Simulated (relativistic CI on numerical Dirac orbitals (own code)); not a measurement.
# Slater and spin-orbit integrals, Ra80+

These numbers are calculated, not measured: Dirac-Coulomb-Breit CI, separate exchange-only KLI orbitals for each configuration, QED by a radiative potential, unscaled Slater integrals (own radial code, finite nucleus).

Slater integrals F^k, G^k are unscaled and averaged over j, outside the closed core 1s2; ζ comes from projecting the Hamiltonian with its Breit term on Σ l·s of the shell.

- 2s2 2p4: F^2(2p,2p) = 1.7102e+06, ζ(2p) = 1.713e+07 cm⁻¹; <r>(2p) = 0.05402, <r^2>(2p) = 0.003593 (bohr units).
- 2s 2p5: G^1(2s,2p) = 1.8908e+06, ζ(2p) = 1.7107e+07 cm⁻¹; <r>(2s) = 0.05913, <r^2>(2s) = 0.004198, <r>(2p) = 0.05406, <r^2>(2p) = 0.003599 (bohr units).
- 2s2 2p3 3s: F^2(2p,2p) = 1.7181e+06, ζ(2p) = 1.7294e+07, G^1(2p,3s) = 192570 cm⁻¹; <r>(2p) = 0.05379, <r^2>(2p) = 0.003562, <r>(3s) = 0.1416, <r^2>(3s) = 0.02302 (bohr units).

Averages of the first 10 configurations, taken without configuration mixing, which lowers the lowest level and can move excited configurations by several eV; other configurations of the list can lie among them:

| Configuration | Parity | States | Average energy above the lowest level (eV) |
| --- | --- | --- | --- |
| 2s2 2p4 | even | 15 | 2134.2 |
| 2s 2p5 | odd | 12 | 4821.7 |
| 2p6 | even | 1 | 7587.4 |
| 2s2 2p3 3s | odd | 40 | 15409.1 |
| 2p5 3s | odd | 12 | 20783.4 |
| 2s2 2p3 3p | even | 120 | 16188.1 |
| 2p5 3p | even | 36 | 21545.8 |
| 2s2 2p3 3d | odd | 200 | 16775.5 |
| 2p5 3d | odd | 60 | 22133.7 |
| 2s 2p4 3s | even | 60 | 18057.0 |

The run behind this needed 1 s on one thread (processor not recorded).
